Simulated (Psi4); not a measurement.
CH₄AlFS (SMILES [CH3][Al]([F])[SH]), singlet, geometry from GFN2-xTB (such geometries of metal compounds can be far from the true shape).

The Psi4 input:
```
memory 2 GB

molecule mol {
0 1
Al   -0.336867    0.220389   -0.170901
F    -1.850896   -0.361585   -0.475775
C     0.145298    2.099588   -0.572787
H     0.965307    2.174216   -1.290257
H     0.459369    2.647960    0.317941
H    -0.712782    2.623357   -0.997031
S     1.088213   -1.210511    0.698944
H     2.042244   -0.285689    0.726647
}

set {
  basis cc-pvdz
  reference rhf
  freeze_core true
}

energy('mp2')
print_variables()
```

What does this run give for the total energy, MP2 correlation energy, number of basis functions?


The total energy comes out as -779.7496 Eh, the MP2 correlation energy is -0.5279 Eh and the number of basis functions is 84.
